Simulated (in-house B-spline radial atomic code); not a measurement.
Settings and results of a run for Mt VI (Mt5+). Method: scalar-relativistic (X2C) PBEsol, spin-polarised, spherical fractional occupations, Fermi nucleus of rms radius 6.01962 fm. Calculated with a radial B-spline atomic code at the basis-set limit.

Command:
```bash
python run_scf.py task.json out
```
Settings (nuclear radius in fm, mass in u):
```
Z                109
configuration    [Rn] 5f14 6d4
hamiltonian      x2c
method           pbesol
spin_polarised   True
nucleus          fermi
rms_radius       6.01962
atomic_mass      277.15353
speed_of_light   137.035999084
```

Output (hartree, bohr):
```
 radial grid: 70 intervals, B-splines of order 8, outer radius 33.6842 bohr

 iter        energy (Eh)    residual
    1      -43658.411511    2.84e+00
    2      -43666.790119    3.71e-01
    3      -43669.210747    1.37e-01
    4      -43669.328684    4.94e-02
    5      -43669.340117    1.42e-02
    6      -43669.341968    1.49e-03
    7      -43669.341998    7.27e-04
    8      -43669.342009    1.46e-05
    9      -43669.342009    3.37e-06
   10      -43669.342009    1.76e-07

 total energy                    -43669.34201
 kinetic                           60548.1376
 electron-nucleus                -119149.7935
 Hartree                           15598.9263
 exchange-correlation               -666.6124

 orbital      occ     eigenvalue          <r>       <r^2>       <1/r>       r_max
 1s up      1.000     -6518.5919    0.0092921 0.000130519      215.26    0.004521
 1s down    1.000     -6518.5922    0.0092921 0.000130519      215.26    0.004521
 2s up      1.000     -1309.6826    0.0421252  0.00218387      53.468     0.03592
 2s down    1.000     -1309.6767    0.0421251  0.00218386     53.4682     0.03592
 2p up      3.000     -1019.8201    0.0418857  0.00217923     31.5577     0.03184
 2p down    3.000     -1019.8147    0.0418856  0.00217923     31.5578     0.03184
 3s up      1.000      -349.7636     0.112011   0.0145496     18.0288      0.1045
 3s down    1.000      -349.7613     0.112011   0.0145496     18.0287      0.1045
 3p up      3.000      -271.8532     0.119841   0.0168126     12.3596      0.1109
 3p down    3.000      -271.8508      0.11984   0.0168125     12.3596      0.1109
 3d up      5.000      -215.3720     0.111847   0.0146195     10.7103     0.09233
 3d down    5.000      -215.3678     0.111847   0.0146196     10.7102     0.09233
 4s up      1.000       -99.6844     0.240772   0.0656922     7.44444      0.2318
 4s down    1.000       -99.6797     0.240773   0.0656926     7.44428      0.2318
 4p up      3.000       -74.2849     0.266008   0.0805657     5.53944       0.255
 4p down    3.000       -74.2806     0.266006   0.0805634     5.53941       0.255
 4d up      5.000       -53.1165     0.277092   0.0883165     4.81781      0.2596
 4d down    5.000       -53.1114     0.277086   0.0883118     4.81786      0.2596
 5s up      1.000       -26.5695     0.479244    0.257165      3.3442      0.4639
 5s down    1.000       -26.5585     0.479269    0.257193      3.3441      0.4639
 5p up      3.000       -18.1222     0.547142    0.336294     2.58894      0.5238
 5p down    3.000       -18.1124     0.547167    0.336301      2.5886      0.5239
 4f up      7.000       -33.9874      0.26432   0.0806488     4.43502      0.2191
 4f down    7.000       -33.9825      0.26431   0.0806412     4.43514      0.2191
 5d up      5.000       -10.6064     0.626018    0.444373     2.15298       0.582
 5d down    5.000       -10.5965     0.625675    0.443734     2.15359      0.5821
 6s up      1.000        -6.2450      1.00027     1.11434     1.42409       0.935
 6s down    1.000        -6.1964     0.994114     1.10034     1.43547      0.9322
 6p up      3.000        -4.0463      1.22778     1.68228      1.0739       1.123
 6p down    3.000        -3.9574      1.21671     1.65312       1.087       1.116
 5f up      7.000        -3.9832     0.775269    0.702962     1.68021      0.6556
 5f down    7.000        -3.9609     0.770176    0.692222     1.68855      0.6551
 6d up      4.000        -2.2121      1.64577     3.04081    0.772321       1.456

 Slater integrals (Eh)
   F0(6p up,6p up)               0.731997
   F2(6p up,6p up)               0.403002
   F0(6p up,6p down)             0.735280
   F2(6p up,6p down)             0.404528
   F0(6p up,6d up)               0.614446
   F2(6p up,6d up)               0.310336
   G1(6p up,6d up)               0.348728
   G3(6p up,6d up)               0.222009
   F0(6p down,6p down)           0.738625
   F2(6p down,6p down)           0.406147
   F0(6p down,6d up)             0.616090
   F2(6p down,6d up)             0.309398
   F0(6d up,6d up)               0.546998
   F2(6d up,6d up)               0.299397
   F4(6d up,6d up)               0.203830
```


One-electron X2C: radii and densities carry no picture-change correction, so inner-shell <1/r> comes out high (for 1s by about 2 % at Z = 33, 5 % at 54, 10 % at 75, 30 % at 118) and <r> low.

Time and hardware: the calculation behind this needed 0.3 s (wall time) on one thread (processor not recorded).
